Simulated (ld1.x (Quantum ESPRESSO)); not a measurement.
**BP86 TM dataset for Ra (Z = 88), fully relativistic all-electron reference.**

- Element: radium (Ra)
- Generator: ld1.x (Quantum ESPRESSO) 7.5
- Type: norm-conserving Troullier–Martins (Kleinman–Bylander form)
- Functional: BP86
- Relativity: fully relativistic
- Frozen core: [Xe] 4f14 5d10
- Valence charge: 10
- Reference configuration: 6s2 6p6 6d0 7s2 7p0
- Partial waves: 6s (bound): rc 2.55 bohr; 6p (bound): rc 3.30 bohr; 5f channel at 0.35 Ry: rc 4.55 bohr; 6d (bound, empty): rc 4.20 bohr
- Local potential: the d channel
- Core correction: none

Open shells are filled in proportion to 2j + 1 (rel_dist='average').

Occupied shells without a wave of their own: 7s. They enter only through the test configuration that unscreens the potential.

Poles of the logarithmic derivatives, all-electron (AE) and pseudo (PS). s: poles at 0.2, 2.7 (AE) and 0.0, 1.8, 4.4 (PS) Ry. p1/2: poles at 0.7, 3.3 (AE) and 0.6, 3.1 (PS) Ry. p3/2: poles at -1.1, 0.9, 3.7 (AE) and -1.1, 0.8, 3.2 (PS) Ry. d3/2: poles at 0.1, 1.9, 4.9 (AE) and 0.1, 1.9, 4.6 (PS) Ry. d5/2: poles at 0.1, 2.0 (AE) and 0.1, 1.9, 4.6 (PS) Ry. f5/2: poles at 0.3, 1.5, 3.8 (AE) and 0.3, 1.0, 3.1 (PS) Ry. f7/2: poles at 0.3, 1.5, 3.8 (AE) and 0.3, 1.0, 3.0 (PS) Ry. Test radius 4.97 bohr.

- Cutoffs needed: 15 Ry and 30 Ry (the cutoffs (Ry, on a coarse ladder) from which the occupation-weighted sum of valence levels, in a spherical-Bessel basis at the reference potential, stays within 10 and 1 mRy of its value at 400 Ry)
- Ghost test: no extra level below or beside the all-electron valence levels (s, p1/2, p3/2, f5/2, f7/2, d3/2, d5/2 tested) (spherical-Bessel basis up to 400 Ry, 20 bohr box)
- Configuration tests: 1 of 7 tests not solved or not reliable

Run time: the run behind this took 6 s of wall time on one thread (processor not recorded).
